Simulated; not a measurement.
All-electron atom: the berkelium ion Bk+ in [Rn] 5f9 7s1 (the NIST ground configuration).

Method: scalar-relativistic Kohn-Sham, LDA (Slater exchange, Perdew-Wang correlation), spin-polarised, spherical densities, point nucleus; open shells are filled with parallel spins first (spin-orbit coupling, left out, can overturn this in heavy ions); computed with a radial shooting solver on a logarithmic mesh with Libxc functionals.

Energy parts (eV):
| part | energy |
|---|---|
| total | -872443.01 |
| kinetic | 1053469.99 |
| electron-nucleus | -2233848.95 |
| Hartree | 321670.58 |
| exchange-correlation | -13734.62 |

Orbitals (lengths in bohr, moments of r in powers of bohr; r(max) is where P^2 peaks):
| orbital | occ. | eigenvalue (eV) | r(max) |
|---|---|---|---|
| 1s up | 1 | -132281.5 | 0.007341 |
| 1s down | 1 | -132281.5 | 0.007341 |
| 2s up | 1 | -25252.40 | 0.04438 |
| 2s down | 1 | -25252.36 | 0.04438 |
| 2p up | 3 | -20540.81 | 0.03858 |
| 2p down | 3 | -20540.77 | 0.03858 |
| 3s up | 1 | -6486.661 | 0.1261 |
| 3s down | 1 | -6486.078 | 0.1261 |
| 3p up | 3 | -5196.610 | 0.1304 |
| 3p down | 3 | -5196.002 | 0.1304 |
| 3d up | 5 | -4174.191 | 0.1068 |
| 3d down | 5 | -4173.696 | 0.1068 |
| 4s up | 1 | -1706.391 | 0.2801 |
| 4s down | 1 | -1705.955 | 0.2801 |
| 4p up | 3 | -1286.332 | 0.3023 |
| 4p down | 3 | -1285.926 | 0.3023 |
| 4d up | 5 | -897.6558 | 0.3048 |
| 4d down | 5 | -897.2099 | 0.3048 |
| 4f up | 7 | -496.8948 | 0.2616 |
| 4f down | 7 | -496.2770 | 0.2617 |
| 5s up | 1 | -393.0512 | 0.5735 |
| 5s down | 1 | -391.1779 | 0.5730 |
| 5p up | 3 | -259.6912 | 0.6410 |
| 5p down | 3 | -257.3591 | 0.6401 |
| 5d up | 5 | -128.9729 | 0.7182 |
| 5d down | 5 | -126.2691 | 0.7167 |
| 5f up | 7 | -11.3313 | 0.8988 |
| 5f down | 2 | -8.7208 | 0.8985 |
| 6s up | 1 | -62.3351 | 1.208 |
| 6s down | 1 | -59.8273 | 1.211 |
| 6p up | 3 | -31.2968 | 1.466 |
| 6p down | 3 | -29.3763 | 1.477 |
| 7s up | 1 | -9.9298 | 3.110 |
| 7s down | 0 | -8.9040 | 3.153 |

The highest occupied level is 5f down at -8.721 eV. The configuration is held as typed, so some empty levels lie below it. The density falls to 0.001 e/bohr^3 at r = 4.42 bohr. For comparison, the ionisation energy in NIST's Atomic Spectra Database is 11.9 eV (semi-empirical). In exact Kohn-Sham theory the highest level is minus the ionisation energy, but local and semilocal functionals leave it too shallow, through self-interaction and a potential that decays too fast; potentials with the right tail come closer.

Timing: the run behind this needed 0.22 s of wall time on one thread (processor not recorded).
